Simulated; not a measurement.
A set of 12 reactions (hydrolysis), with CCSD(T)/CBS values in kJ/mol:

```
                                                              reaction      ΔE
`[NH2][Hf]([NH2])([OH])[F]` + H₂O → `[NH2][Hf]([NH2])([OH])[OH]` + H–F    51.5
                         `C#C[SiH2][GeH3]` + H₂O → `C#C[SiH2]O` + GeH₄   -72.2
                                     `CSCB(N)F` + H₂O → `CSCO` + `NBF`    87.2
                                         `CBBOC` + H₂O → `CBO` + `BOC`  -173.8
                      `C#[C][GaH][Cl]` + H₂O → `[OH][GaH][Cl]` + `C#C`   -25.7
                              `C/N=C(/C)Cl` + H₂O → `C/N=C(\C)O` + HCl    -6.1
                               `[SiH3]C1=CS1` + H₂O → `OC1=CS1` + SiH₄   112.6
         `[F][Ti]([F])([F])[Cl]` + H₂O → `[OH][Ti]([F])([F])[F]` + HCl    19.2
                                       `BBCCCl` + H₂O → `BBO` + `CCCl`  -121.0
                   `[BH2][GeH2][BH]N` + H₂O → `[BH2][GeH2][OH]` + `BN`   -14.1
                     `B[SiH2]N[SiH2]F` + H₂O → `B[SiH2]O` + `N[SiH2]F`   -32.4
                  `[CH3][GaH][CH2]Br` + H₂O → `[CH3][GaH][CH2]O` + HBr    75.7
```

Program: an electronic-structure code. Geometries: PBE0-D4/def2-TZVP. ΔE: electronic, gas phase. CCSD(T)/CBS is the MP2 limit (def2-TZVPP, def2-QZVPP) plus CCSD(T) − MP2 in def2-TZVPP, frozen cores. This one scheme is used for every species. Double bonds are as drawn, so ΔE can hold a change between cis and trans. Functionals use def2-TZVPP. B3LYP here is the variant with VWN-RPA as its local correlation; programs differ in this. def2 core potentials past Kr. For Br, Ga, Ge, Hf, Ti outer-core shells are correlated without core-valence functions, which leaves a few kJ/mol of doubt a bond. Scalar relativity is left out up to krypton. Each species was taken in one conformer, which may not be the lowest. Close contacts that the SMILES don't draw, and that count in the energies: Br···Ga 2.83 Å in `[CH3][GaH][CH2]Br`.

Q: Give the mean, mean absolute and largest difference (level minus CCSD(T)/CBS, kJ/mol) for: PBE-D4, r2SCAN-D4, B3LYP-D4, ωB97X-V, ωB97M-V, PBE, PBE0, SCS-MP2/def2-TZVPP, CCSD/def2-TZVPP, HF/def2-QZVPP, MP2/def2-QZVPP, SCS-MP2/def2-QZVPP, HF/CBS(def2), CCSD/CBS(def2). (An estimate is asked.)

A: Computed: 
| level | mean | mean absolute | largest |
| --- | --- | --- | --- |
| PBE-D4 | -0.8 | 8.1 | -25.4 |
| r2SCAN-D4 | -3.9 | 5.9 | -19.8 |
| B3LYP-D4 | -6.4 | 7.5 | -17.8 |
| ωB97X-V | -8.1 | 9.4 | -22.9 |
| ωB97M-V | -6.4 | 7.4 | -17.4 |
| PBE | -3.8 | 8.3 | -28.7 |
| PBE0 | -4.1 | 6.6 | -24.4 |
| SCS-MP2/def2-TZVPP | -6.5 | 6.5 | -16.2 |
| CCSD/def2-TZVPP | -6.2 | 6.4 | -10.3 |
| HF/def2-QZVPP | -18.3 | 19.6 | -37.7 |
| MP2/def2-QZVPP | 0.3 | 3.6 | -6.5 |
| SCS-MP2/def2-QZVPP | -4.3 | 4.5 | -13.8 |
| HF/CBS(def2) | -18.3 | 19.6 | -37.8 |
| CCSD/CBS(def2) | -2.1 | 2.2 | -5.2 |

The largest T1 diagnostic in the set is 0.024, for `[F][Ti]([F])([F])[Cl]` (customary mark 0.02).

CCSD(T)/CBS is a level of theory with its own doubt, and the functionals carry their triple-zeta basis error, so these figures describe this set and don't rank the functionals.

Wall-clock times of runs on species here (2 to 13 atoms): PBE-D4/def2-TZVPP single point (36 runs), 0.2 to 3.8 s each on 2 to 4 threads, plus one NVIDIA H100 GPU for one of the runs; B3LYP-D4/def2-TZVPP single point (36 runs), 0.25 to 7.5 s each on 2 to 4 threads, plus one NVIDIA H100 GPU for one of the runs; B97M-V/def2-TZVPP single point (33 runs), 0.45 to 15 s each on 2 to 4 threads; CCSD(T)/def2-QZVPP single point (9 runs), 0.75 s to 2.8 min each on 2 threads; PBE0-D4/def2-TZVP relaxation (36 runs), 0.65 s to 4.6 min each on 2 to 4 threads, plus one NVIDIA H100 GPU for one of the runs; PBE0-D4/def2-TZVP vibrational analysis (33 runs), 0.8 s to 3.7 min each on 2 to 4 threads. They ran on various AMD EPYC, Arm Neoverse and Intel Xeon processors (where recorded). Some hosts and some GPUs were shared, and the program was a development build.
